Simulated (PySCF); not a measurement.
Method: PySCF 2.14.0 with B3LYP-D3(BJ)/def2-TZVP // r2SCAN-D4/def2-SVP. Gas-phase values, no solvent. B3LYP has the VWN-RPA correlation part, as in Gaussian. 

Reference species: [Ag(C2H4)(CN)] (neutral, multiplicity 1).

```yaml
HOMO: -7.81 eV
dipole_moment: 9.29 D
coordination_number: 3
```

Changed species: [Ag(NH3)(Cl)] (L = NH3, X = Cl; the reference has L = C2H4, X = CN).

Question: What does the change do to the HOMO, dipole moment and coordination number?

Answer: the HOMO rises by 1.31 eV, to -6.50 eV; the dipole moment rises by 0.16 D, to 9.45 D; the coordination number drops by 1, to 2.
